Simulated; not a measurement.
Values are calculated unless marked as measured or tabulated.
Species: Bh+. Configuration: [Rn] 5f14 6d4 7s2. Level of theory: Dirac Kohn-Sham, BLYP, spin-unpolarised, spherical densities, finite nucleus; open shells fill j = l - 1/2 first; Fermi nuclear charge, rms radius 5.97 fm (estimated from 0.836 A^(1/3) + 0.57 fm) (a radial shooting solver on a logarithmic mesh with Libxc functionals).

Normalised radial functions P(r) = r R(r) (large component), r in bohr:

```
   r/bohr * 6p1/2, o 5f5/2, + 6d3/2 (the largest magnitude, 1.21, reaches the edge; | marks zero, & curves that meet)
0.0004693                             &
0.0005507                             &
0.0006411                             &
0.0007524                             &*
0.0008759                             &*
 0.001028                             &*
 0.001197                             &*
 0.001404                             &*
 0.001635                             &*
 0.001918                             &*
 0.002233                             &*
 0.002621                             &*
 0.003051                             & *
  0.00358                             & *
 0.004168                             & *
 0.004891                             &  *
 0.005694                             &  *
 0.006682                             &  *
 0.007779                             &   *
 0.009129                             &   *
  0.01063                             &   *
  0.01247                             &    *
  0.01452                             &    *
  0.01704                             o+   *
  0.01984                             o+   *
  0.02328                             o+   *
   0.0271                             o + *
   0.0318                             o &
  0.03702                             |&+
  0.04344                            *|o +
  0.05058                         *   | o +
  0.05935                       *     |  o+
   0.0691                      *      |   &
  0.08108                      *      |   + o
  0.09439                        *    |  +    o
   0.1108                           * |+        o
    0.129                            +| *         o
   0.1513                          +  |      *      o
   0.1762                        +    |        *     o
   0.2067                        +    |        *    o
   0.2407                        +    |    *     o
   0.2824                          + *|     o
   0.3288                     *      o|+
   0.3859                *   o        |    +
   0.4492            o   *            |      +
   0.5271      o               *      |       +
   0.6137  o                          | *   +
   0.7202  o                          | +          *
   0.8384    o                     +  |                    *
   0.9839        o           +        |                        *
    1.145             o  +            |                       *
    1.344            +    o           |                   *
    1.565           +         o       |              *
    1.836            +           o    |         *
    2.138              +           o  |    *
    2.509                 +          o|  *
     2.92                    +       o|*
    3.427                      +      &
     3.99                         +   &
    4.682                          +  &
    5.451                            +&
    6.396                            +&
    7.446                             &
    8.738                             &
```

6p1/2: eigenvalue -73.947 eV, 4 radial nodes at r = 0.0394, 0.119, 0.274, 0.597 bohr, <r> = 1.15 bohr, 90 % of the charge inside 1.64 bohr. 5f5/2: eigenvalue -46.131 eV, 1 radial node at r = 0.324 bohr, <r> = 0.822 bohr, 90 % of the charge inside 1.26 bohr. 6d3/2: eigenvalue -13.433 eV, 3 radial nodes at r = 0.123, 0.318, 0.766 bohr, <r> = 2.00 bohr, 90 % of the charge inside 3.06 bohr.

Cost: the run behind this needed 0.19 s on one thread (processor not recorded).
